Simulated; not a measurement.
Geometry optimisation, RKS PBE/6-31G.

The input (input.yaml):

```yaml
crystal:
  periodic: [false, false, false]
  atoms:
    - { symbol: Si, position_ang: [-1.584, 1.0249, 0.5922] }
    - { symbol: Si, position_ang: [0.5125, 0.2786, 0.8879] }
    - { symbol: C, position_ang: [0.8319, -1.1476, -0.2148] }
    - { symbol: C, position_ang: [1.76773, -2.11248, -0.12443] }
    - { symbol: Cl, position_ang: [3.11731, -2.10513, 0.92472] }
    - { symbol: H, position_ang: [-1.92, 2.2048, 1.5178] }
    - { symbol: H, position_ang: [-1.8121, 1.5637, -0.8048] }
    - { symbol: H, position_ang: [-2.5822, 0.0039, 0.8348] }
    - { symbol: H, position_ang: [0.6864, -0.1529, 2.3384] }
    - { symbol: H, position_ang: [1.5205, 1.3562, 0.6769] }
    - { symbol: H, position_ang: [0.02463, -1.25533, -0.96242] }
    - { symbol: H, position_ang: [1.83746, -2.88507, -0.85804] }
basis:
  gaussian: { orbitals: "6-31G" }
hamiltonian:
  xc: pbe
relax:
  f_tol: 0.015
  max_steps: 40
```

Run as:

```bash
$ dft run input.yaml --threads 1 --pin off --max-ram 2048MiB --backend cpu --events-out ev --progress --plain --runs-dir out
```

Question: Where does it end, and by what steps?

Answer: The forces met the threshold. The force dipped under the threshold on the way, but the program's further checks kept it going. Limits of this set-up: no polarisation functions. After 20 steps the energy has fallen by 0.438 eV; Cl5 moved furthest, 0.33 Å.

```
step  energy less start (eV)  largest force component (eV/Å)  accepted
   0                  0.0000                           1.839       yes
   1                 -0.2260                           2.226       yes
   2                 -0.3678                           1.144       yes
   3                 -0.4009                           0.730       yes
   4                 -0.4307                           0.151       yes
   5                 -0.4364                           0.033       yes
   6                 -0.4367                           0.008       yes
   7                 -0.4368                           0.030       yes
   8                 -0.4369                           0.041       yes
   9                 -0.4371                           0.030       yes
  10                 -0.4372                           0.057       yes
  11                 -0.4373                           0.036       yes
  12                 -0.4374                           0.040       yes
  13                 -0.4375                           0.032       yes
  14                 -0.4376                           0.022       yes
  15                 -0.4377                           0.031       yes
  16                 -0.4378                           0.027       yes
  17                 -0.4379                           0.014       yes
  18                 -0.4378                           0.046        no
  19                 -0.4380                           0.012       yes
  20                 -0.4380                           0.014       yes
```

```xyz
12
Properties=species:S:1:pos:R:3
Si -1.650 1.157 0.591
Si 0.478 0.192 0.981
C 0.753 -1.291 -0.201
C 1.840 -2.073 -0.253
Cl 3.288 -1.841 0.835
H -1.870 2.343 1.506
H -1.774 1.634 -0.842
H -2.757 0.152 0.844
H 0.574 -0.271 2.421
H 1.559 1.232 0.762
H -0.045 -1.542 -0.913
H 2.003 -2.919 -0.924
```

Run time: 2.1 min on 1 thread of Intel(R) Xeon(R) Platinum 8488C (Sapphire Rapids) (shared host), peak memory 0.16 GiB.
